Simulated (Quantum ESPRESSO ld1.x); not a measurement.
ld1.x (Quantum ESPRESSO 7.5) input

```
 &input
    atom='Am',
    iswitch=1,
    rel=1,
    lsd=1,
    dft='SLA-VWN',
    config='[Kr] 4d10 4f8',
    verbosity='high',
    prefix='ld1',
    max_out_wfc=37,
    file_charge='ld1.rho',
 /
```

Output (excerpt):

```
     Program LD1 v.7.5 starts

     --------------------------- All-electron run ----------------------------

     scalar relativistic calculation

     atomic number is 95.00
     dft =SLA-VWN   lsd =1 sic =0 latt =0  beta=0.20 tr2=1.0E-14
     Exchange-correlation= SLA-VWN
                           (   1   2   0   0   0   0   0)
     mesh =2145 r(mesh) =  99.29777 a.u. xmin = -8.00 dx = 0.00800
     1 Ry =  13.60569312 eV, c = 137.03599908

     n l     nl                  e(Ry)          e(Ha)          e(eV)
     1 0     1S 1( 1.00)   -9348.472666541   -4674.236333271-127192.4502697
     2 0     2S 1( 1.00)   -1865.534465772    -932.767232886 -25381.8894517
     2 1     2P 1( 3.00)   -1552.023417174    -776.011708587 -21116.3543338
     3 0     3S 1( 1.00)    -562.280681769    -281.140340884  -7650.2184051
     3 1     3P 1( 3.00)    -475.804366420    -237.902183210  -6473.6481961
     4 0     4S 1( 1.00)    -224.487149086    -112.243574543  -3054.3032605
     4 1     4P 1( 3.00)    -194.951652725     -97.475826363  -2652.4523608
     3 2     3D 1( 5.00)    -405.257846238    -202.628923119  -5513.8138916
     4 2     4D 1( 5.00)    -167.536613815     -83.768306908  -2279.4517544
     4 3     4F 1( 7.00)    -140.549046915     -70.274523457  -1912.2672011
     1 0     1S 2( 1.00)   -9348.474344892   -4674.237172446-127192.4731048
     2 0     2S 2( 1.00)   -1865.491738887    -932.745869444 -25381.3081228
     2 1     2P 2( 3.00)   -1551.984136077    -775.992068039 -21115.8198872
     3 0     3S 2( 1.00)    -561.592991457    -280.796495729  -7640.8619018
     3 1     3P 2( 3.00)    -475.074802029    -237.537401015  -6463.7219669
     4 0     4S 2( 1.00)    -223.532037433    -111.766018716  -3041.3083045
     4 1     4P 2( 3.00)    -194.067587190     -97.033793595  -2640.4240364
     3 2     3D 2( 5.00)    -404.676307490    -202.338153745  -5505.9016539
     4 2     4D 2( 5.00)    -166.663801286     -83.331900643  -2267.5765350
     4 3     4F 2( 1.00)    -139.535619597     -69.767809799  -1898.4788200

     final scf error:  3.2E-15 reached in  33 iterations

     Etot =  -58813.117048 Ry,  -29406.558524 Ha, -800193.222156 eV
     Total magnetization:    6.00 Bohr mag.

     Ekin =   70609.077198 Ry,   35304.538599 Ha,  960685.436048 eV
     Encl = -143496.094064 Ry,  -71748.047032 Ha,-1952363.820185 eV
     Eh   =   14914.012384 Ry,    7457.006192 Ha,  202915.475735 eV
     Exc  =    -840.112565 Ry,    -420.056283 Ha,  -11430.313753 eV
```

Run on one thread of a shared host, so times are rough (Intel(R) Xeon(R) Processor @ 2.60GHz): 0.93 s of CPU time, 1 s wall, 33 iterations on 2145 mesh points.
